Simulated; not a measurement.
Results of a calculation; reference values are marked as such.
Species: Lr44+. Configuration: [Kr] 4d10 4f12 5d1 (not the ground configuration). Code: a radial shooting solver on a logarithmic mesh with Libxc functionals. Model: scalar-relativistic Kohn-Sham, BLYP, spin-polarised, spherical densities, point nucleus; open shells are filled with parallel spins first (spin-orbit coupling, left out, can overturn this in heavy ions).

X-ray form factor f0, the Fourier transform of the density (f0(0) = 59):

sin(theta)/lambda (1/angstrom),f0 (electrons)
0.05,58.938
0.1,58.753
0.15,58.446
0.2,58.021
0.25,57.483
0.3,56.836
0.4,55.243
0.5,53.303
0.6,51.083
0.8,46.088
1,40.797
1.25,34.426
1.5,28.832
2,20.765

Timing: the calculation behind this took 0.28 s (wall time) on one thread (processor not recorded).
